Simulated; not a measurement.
# Nudged elastic band run: BCl2FH3N

Input file:

```yaml
crystal:
  periodic: [false, false, false]
  atoms:
    - { symbol: B, position_ang: [-0.056849, -0.209628, 0.260072] }
    - { symbol: Cl, position_ang: [0.162954, 0.802252, 1.786468] }
    - { symbol: F, position_ang: [1.042274, -0.242352, -0.524341] }
    - { symbol: Cl, position_ang: [-1.608346, 0.15383, -0.668696] }
    - { symbol: "N", position_ang: [-0.230528, -1.746245, 0.791386] }
    - { symbol: H, position_ang: [-0.367103, -2.367565, 0.007222] }
    - { symbol: H, position_ang: [0.597487, -2.030576, 1.294582] }
    - { symbol: H, position_ang: [-1.024687, -1.827017, 1.407708] }
basis:
  gaussian: { orbitals: def2-SVP }
hamiltonian:
  xc: hf
neb:
  order_check: false
  images: 7
  f_tol: 0.05
  max_iterations: 60
  final_atoms:
    - { symbol: B, position_ang: [-0.00337117, -0.72083434, -0.53624436] }
    - { symbol: Cl, position_ang: [-0.54042772, 0.41693079, 3.24857423] }
    - { symbol: F, position_ang: [1.14810895, -0.11793862, -0.7325168] }
    - { symbol: Cl, position_ang: [-1.44576153, -0.07589251, -1.33699074] }
    - { symbol: "N", position_ang: [-0.07304315, -1.83153897, 0.30275629] }
    - { symbol: H, position_ang: [-0.8961372, -2.39070883, 0.38623823] }
    - { symbol: H, position_ang: [0.76081723, -2.25470056, 0.65889744] }
    - { symbol: H, position_ang: [-0.43498341, -0.49261796, 2.3636867] }
  initial_path:
    images:
      - { positions_ang: [[-0.056849, -0.209628, 0.260072], [0.162954, 0.802252, 1.786468], [1.042274, -0.242352, -0.524341], [-1.608346, 0.15383, -0.668696], [-0.230528, -1.746245, 0.791386], [-0.367103, -2.367565, 0.007222], [0.597487, -2.030576, 1.294582], [-1.024687, -1.827017, 1.407708]] }
      - { positions_ang: [[-0.04890132, -0.16066783, 0.18740958], [0.12429506, 0.61495876, 1.88439059], [1.05864519, -0.18519591, -0.57027459], [-1.61862434, 0.09783518, -0.73523626], [-0.22834541, -1.74439027, 0.74560255], [-0.43377081, -2.39841728, 0.00173525], [0.46743787, -2.01669079, 1.37027343], [-0.80553424, -1.67473287, 1.47050045]] }
      - { positions_ang: [[-0.04095365, -0.11170766, 0.11474716], [0.08563613, 0.42766553, 1.98231318], [1.07501639, -0.12803982, -0.61620818], [-1.62890268, 0.04184035, -0.80177652], [-0.22616282, -1.74253554, 0.6998191], [-0.50043863, -2.42926955, -0.00375151], [0.33738875, -2.00280557, 1.44596486], [-0.58638149, -1.52244873, 1.53329291]] }
      - { positions_ang: [[-0.03300597, -0.0627475, 0.04208474], [0.04697719, 0.24037229, 2.08023577], [1.09138758, -0.07088374, -0.66214176], [-1.63918102, -0.01415447, -0.86831677], [-0.22398023, -1.7406808, 0.65403565], [-0.56710644, -2.46012183, -0.00923826], [0.20733962, -1.98892036, 1.52165629], [-0.36722873, -1.3701646, 1.59608536]] }
      - { positions_ang: [[-0.02505829, -0.01378733, -0.03057769], [0.00831825, 0.05307906, 2.17815835], [1.10775878, -0.01372765, -0.70807535], [-1.64945936, -0.0701493, -0.93485703], [-0.22179764, -1.73882607, 0.6082522], [-0.63377426, -2.49097411, -0.01472502], [0.0772905, -1.97503514, 1.59734771], [-0.14807597, -1.21788046, 1.65887782]] }
      - { positions_ang: [[-0.01963651, -0.19054908, -0.15699435], [-0.12886824, 0.14404199, 2.44576232], [1.11784632, -0.03978039, -0.71418571], [-1.59853491, -0.0715851, -1.03539046], [-0.18460902, -1.7620043, 0.53187822], [-0.69936499, -2.46590779, 0.0855158], [0.24817218, -2.0449515, 1.36273515], [-0.21980283, -1.03656484, 1.83508004]] }
      - { positions_ang: [[-0.01421473, -0.36731083, -0.28341102], [-0.26605473, 0.23500492, 2.71336629], [1.12793386, -0.06583313, -0.72029608], [-1.54761045, -0.0730209, -1.13592388], [-0.1474204, -1.78518252, 0.45550424], [-0.76495573, -2.44084147, 0.18575661], [0.41905386, -2.11486785, 1.12812258], [-0.29152969, -0.85524921, 2.01128226]] }
      - { positions_ang: [[-0.00879295, -0.54407259, -0.40982769], [-0.40324123, 0.32596785, 2.98097026], [1.13802141, -0.09188587, -0.72640644], [-1.49668599, -0.07445671, -1.23645731], [-0.11023177, -1.80836075, 0.37913027], [-0.83054646, -2.41577515, 0.28599742], [0.58993555, -2.18478421, 0.89351001], [-0.36325655, -0.67393358, 2.18748448]] }
      - { positions_ang: [[-0.00337117, -0.72083434, -0.53624436], [-0.54042772, 0.41693079, 3.24857423], [1.14810895, -0.11793862, -0.7325168], [-1.44576153, -0.07589251, -1.33699074], [-0.07304315, -1.83153897, 0.30275629], [-0.8961372, -2.39070883, 0.38623823], [0.76081723, -2.25470056, 0.65889744], [-0.43498341, -0.49261796, 2.3636867]] }
```

Run as:

```bash
$ dft run input.yaml --threads 1 --pin off --max-ram 2048MiB --backend cpu --events-out ev --progress --plain --runs-dir out
```

Output, in part (warnings, iteration lines, the closing report on the highest movable image, with atoms numbered from 0):

```
NEB end point (image 0): max|allowed force component| = 3.711e-3 eV/Å (the criterion of neb.relax_end_points is 1.000e-2)
NEB end point (image 8): max|allowed force component| = 1.980e-2 eV/Å (the criterion of neb.relax_end_points is 1.000e-2)
NEB iter   1: max|band force component| = 7.083e0 eV/Å  barrier→ = 8.0053 eV  barrier← = 7.5844 eV  Δτ_max = 0.1966 Å  (331 SCF iters)
NEB iter   2: max|band force component| = 4.038e0 eV/Å  barrier→ = 4.5556 eV  barrier← = 4.1346 eV  Δτ_max = 0.2000 Å  (243 SCF iters)
NEB iter   3: max|band force component| = 6.619e0 eV/Å  barrier→ = 3.0705 eV  barrier← = 2.6496 eV  Δτ_max = 0.1008 Å  (248 SCF iters)
NEB iter   4: max|band force component| = 1.748e0 eV/Å  barrier→ = 2.7173 eV  barrier← = 2.2964 eV  Δτ_max = 0.1994 Å  (241 SCF iters)
NEB iter   5: max|band force component| = 1.336e0 eV/Å  barrier→ = 2.0316 eV  barrier← = 1.6106 eV  Δτ_max = 0.1999 Å  (249 SCF iters)
NEB iter   6: max|band force component| = 2.380e0 eV/Å  barrier→ = 1.7375 eV  barrier← = 1.3165 eV  Δτ_max = 0.0992 Å  (251 SCF iters)
NEB iter   7: max|band force component| = 6.416e-1 eV/Å  barrier→ = 1.7052 eV  barrier← = 1.2843 eV  Δτ_max = 0.1925 Å  (251 SCF iters)
NEB iter   8: max|band force component| = 8.637e-1 eV/Å  barrier→ = 1.6502 eV  barrier← = 1.2293 eV  Δτ_max = 0.1006 Å  (251 SCF iters)
NEB iter   9: max|band force component| = 9.095e-1 eV/Å  barrier→ = 1.4289 eV  barrier← = 1.0080 eV  Δτ_max = 0.0501 Å  (252 SCF iters)
NEB iter  10: max|band force component| = 5.070e-1 eV/Å  barrier→ = 1.3202 eV  barrier← = 0.8993 eV  Δτ_max = 0.0497 Å  (258 SCF iters)
NEB iter  11: max|band force component| = 1.486e0 eV/Å  barrier→ = 1.3745 eV  barrier← = 0.9536 eV  CI = image 5  Δτ_max = 0.0498 Å  (256 SCF iters)
NEB iter  12: max|band force component| = 1.306e0 eV/Å  barrier→ = 1.4233 eV  barrier← = 1.0023 eV  CI = image 5  Δτ_max = 0.0992 Å  (255 SCF iters)
NEB iter  13: max|band force component| = 8.958e-1 eV/Å  barrier→ = 1.5122 eV  barrier← = 1.0913 eV  CI = image 5  Δτ_max = 0.1822 Å  (256 SCF iters)
NEB iter  14: max|band force component| = 1.100e0 eV/Å  barrier→ = 1.6543 eV  barrier← = 1.2334 eV  CI = image 5  Δτ_max = 0.0902 Å  (256 SCF iters)
NEB iter  15: max|band force component| = 1.341e0 eV/Å  barrier→ = 1.6376 eV  barrier← = 1.2167 eV  CI = image 5  Δτ_max = 0.0750 Å  (255 SCF iters)
NEB iter  16: max|band force component| = 4.895e-1 eV/Å  barrier→ = 1.5786 eV  barrier← = 1.1577 eV  CI = image 5  Δτ_max = 0.0839 Å  (254 SCF iters)
NEB iter  17: max|band force component| = 4.984e-1 eV/Å  barrier→ = 1.5651 eV  barrier← = 1.1442 eV  CI = image 5  Δτ_max = 0.0423 Å  (257 SCF iters)
NEB iter  18: max|band force component| = 3.313e-1 eV/Å  barrier→ = 1.5553 eV  barrier← = 1.1343 eV  CI = image 5  Δτ_max = 0.0350 Å  (257 SCF iters)
NEB iter  19: max|band force component| = 1.274e-1 eV/Å  barrier→ = 1.5515 eV  barrier← = 1.1306 eV  CI = image 5  Δτ_max = 0.0178 Å  (261 SCF iters)
NEB iter  20: max|band force component| = 6.056e-2 eV/Å  barrier→ = 1.5511 eV  barrier← = 1.1301 eV  CI = image 5  Δτ_max = 0.0048 Å  (240 SCF iters)
NEB iter  21: max|band force component| = 3.641e-2 eV/Å  barrier→ = 1.5508 eV  barrier← = 1.1298 eV  CI = image 5  Δτ_max = 0.0000 Å  (608 SCF iters)
Total energy: -29905.70105540 eV, -1099.0142429736 hartree
Atom 0 at    -0.063093    -0.483118    -0.175328 Å, force    -0.001461     0.012316    -0.022584 eV/Å
Atom 1 at    -0.395238     0.401652     2.443172 Å, force    -0.000961    -0.000895     0.000809 eV/Å
Atom 2 at     1.127190    -0.037863    -0.424210 Å, force    -0.001342    -0.015765     0.014634 eV/Å
Atom 3 at    -1.465275     0.042483    -1.066292 Å, force    -0.001396    -0.002826     0.001684 eV/Å
Atom 4 at    -0.153627    -1.714573     0.684223 Å, force     0.002339     0.018113     0.021869 eV/Å
Atom 5 at    -0.943937    -2.312560     0.504477 Å, force    -0.000863     0.003722     0.008448 eV/Å
Atom 6 at     0.704028    -2.243698     0.733188 Å, force     0.002744     0.007120    -0.006436 eV/Å
Atom 7 at    -0.294845    -1.119624     1.655172 Å, force     0.000942    -0.021786    -0.018423 eV/Å
Dipole moment:     0.069149    -1.385916    -0.788542 e Å
```

The run converged. A vibrational analysis at the climbing image gives one clearly imaginary mode, 639i cm⁻¹: a first-order saddle point. The orbitals stay closed-shell, which can raise the energy where a bond breaks towards radicals; this wasn't checked here.

Final band (atoms are numbered from 1 in the order of the input):

```json
{"image": "0", "path coordinate (Å)": "0.00", "energy (eV)": "0.00", "B1–Cl2 (Å)": "1.84", "N5–H8 (Å)": "1.01", "Cl2–H8 (Å)": "2.91"}
{"image": "1", "path coordinate (Å)": "0.50", "energy (eV)": "0.02", "B1–Cl2 (Å)": "1.85", "N5–H8 (Å)": "1.01", "Cl2–H8 (Å)": "2.76"}
{"image": "2", "path coordinate (Å)": "1.00", "energy (eV)": "0.06", "B1–Cl2 (Å)": "1.85", "N5–H8 (Å)": "1.01", "Cl2–H8 (Å)": "2.66"}
{"image": "3", "path coordinate (Å)": "1.50", "energy (eV)": "0.17", "B1–Cl2 (Å)": "1.89", "N5–H8 (Å)": "1.01", "Cl2–H8 (Å)": "2.34"}
{"image": "4", "path coordinate (Å)": "2.01", "energy (eV)": "1.06", "B1–Cl2 (Å)": "2.27", "N5–H8 (Å)": "1.03", "Cl2–H8 (Å)": "1.94"}
{"image": "5", "path coordinate (Å)": "2.51", "energy (eV)": "1.55", "B1–Cl2 (Å)": "2.78", "N5–H8 (Å)": "1.15", "Cl2–H8 (Å)": "1.72"}
{"image": "6", "path coordinate (Å)": "3.04", "energy (eV)": "0.74", "B1–Cl2 (Å)": "3.04", "N5–H8 (Å)": "1.77", "Cl2–H8 (Å)": "1.31"}
{"image": "7", "path coordinate (Å)": "3.58", "energy (eV)": "0.45", "B1–Cl2 (Å)": "3.51", "N5–H8 (Å)": "2.23", "Cl2–H8 (Å)": "1.28"}
{"image": "8", "path coordinate (Å)": "4.12", "energy (eV)": "0.42", "B1–Cl2 (Å)": "3.99", "N5–H8 (Å)": "2.48", "Cl2–H8 (Å)": "1.27"}
```

The run took 4.2 min on 1 thread of Arm Neoverse V1 (shared host), peak memory 0.19 GiB.
